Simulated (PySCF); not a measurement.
PySCF was given this input:
```python
from pyscf import gto, scf, dft

mol = gto.M(
    atom='''
C     1.242363   -0.397501   -0.003229
C     0.104878    0.602170    0.010315
N    -1.207868   -0.122818   -0.005342
H     2.189650    0.133330    0.008197
H     1.215410   -1.041569    0.872132
H     1.220246   -1.012061   -0.899685
H     0.148359    1.250307   -0.865745
H     0.143518    1.220773    0.907695
H    -1.274177   -0.738352    0.816913
H    -1.269633   -0.710625   -0.847987
H    -2.001747    0.529910    0.003362
''',
    basis='6-31g**',
    charge=1,
    spin=0,
    verbose=4,
)

mf = dft.RKS(mol)
mf.xc = 'tpss'
mf.kernel()
```

Question: What does this run give for the nuclear repulsion energy, HOMO energy, number of basis functions, Mulliken (on the basis functions themselves) charges in atom order, HOMO-LUMO gap, total energy?

Answer: 
```
Quantity                                                                                                                                                             Value
------------------------------------------------------------------  ------------------------------------------------------------------------------------------------------
nuclear repulsion energy                                                                                                                                        90.3862 Eh
HOMO energy                                                                                                                                                      -13.97 eV
number of basis functions                                                                                                                                               82
Mulliken (on the basis functions themselves) charges in atom order  C1 -0.39, C2 -0.19, N3 -0.52, H4 0.21, H5 0.16, H6 0.16, H7 0.22, H8 0.22, H9 0.37, H10 0.37, H11 0.38
HOMO-LUMO gap                                                                                                                                                      8.93 eV
total energy                                                                                                                                                  -135.5669 Eh
```

Question: Roughly what does it cost on one core?

Answer: roughly 18 core-seconds.
